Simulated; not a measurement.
Reactions of C3H5I, SMILES `C=C(C)I`.

Program: an electronic-structure code. Geometries: PBE0-D4/def2-TZVP. ΔE: electronic, gas phase. CBS: MP2 limit from def2 TZ/QZ plus the TZ coupled-cluster correction, frozen cores. This one scheme is used for every species, atoms too. Functionals use def2-TZVPP. Open shells (•) are unrestricted, without spin–orbit coupling. Spin–orbit coupling would lower the free atoms: a little for C; strongly for I. def2 core potentials past Kr. For I outer-core shells are correlated without core-valence functions, so the limit isn't a true one: a few kJ/mol of doubt a bond, and 10 to 20 or more in all where bonds break to atoms. One conformer a species, not always the lowest.

```json
{"reaction": "`C=C(C)I` → `C=CI` + `[CH2]` (triplet)", "CCSD(T)/CBS(def2) (kcal/mol)": "108.5"}
{"reaction": "`C=C(C)I` + `[SiH3]S` → `C=C(C)S[SiH3]` + HI", "CCSD(T)/CBS(def2) (kcal/mol)": "0.7"}
{"reaction": "`C=C(C)I` + H₂S → `C=C(S)I` + CH₄", "CCSD(T)/CBS(def2) (kcal/mol)": "?"}
{"reaction": "`C=C(C)I` + `C=N` → `C=NC(=C)C` + HI", "CCSD(T)/CBS(def2) (kcal/mol)": "-1.7"}
{"reaction": "`C=C(C)I` + `CC(O)(O)F` → `COC(C)(O)F` + `C=CI`", "CCSD(T)/CBS(def2) (kcal/mol)": "17.0"}
{"reaction": "`C=C(C)I` + H₂ → `C=CI` + CH₄", "CCSD(T)/CBS(def2) (kcal/mol)": "-11.8"}
{"reaction": "`C=C(C)I` → `C=CCI`", "CCSD(T)/CBS(def2) (kcal/mol)": "?"}
{"reaction": "`C=C(C)I` + `CC(O)Cl` → `COC(C)Cl` + `C=CI`", "CCSD(T)/CBS(def2) (kcal/mol)": "?"}
{"reaction": "`C=C(C)I` → 3 C• + 5 H• + I•", "CCSD(T)/CBS(def2) (kcal/mol)": "819.1"}
```

Question: Fill in the missing values. (An estimate is asked.)

Answer: the program gave: `C=C(C)I` + H₂S → `C=C(S)I` + CH₄: +3.5 kcal/mol; `C=C(C)I` → `C=CCI`: +0.8 kcal/mol; `C=C(C)I` + `CC(O)Cl` → `COC(C)Cl` + `C=CI`: +13.1 kcal/mol.

Largest T1 diagnostic: 0.012, for `C=NC(=C)C`.

Wall times of runs on species here (2 to 13 atoms): PBE0-D4/def2-TZVPP single point (17 runs), 0.05 to 5.5 s each on 2 to 4 threads, plus one NVIDIA H100 GPU for one of the runs; CCSD(T)/def2-TZVPP single point (17 runs), 0.1 s to 4.2 min each on 2 to 4 threads, plus one NVIDIA H100 GPU for 2 of the runs. They ran on various AMD EPYC and Arm Neoverse processors (where recorded). Some hosts and some GPUs were shared, and the program was a development build.
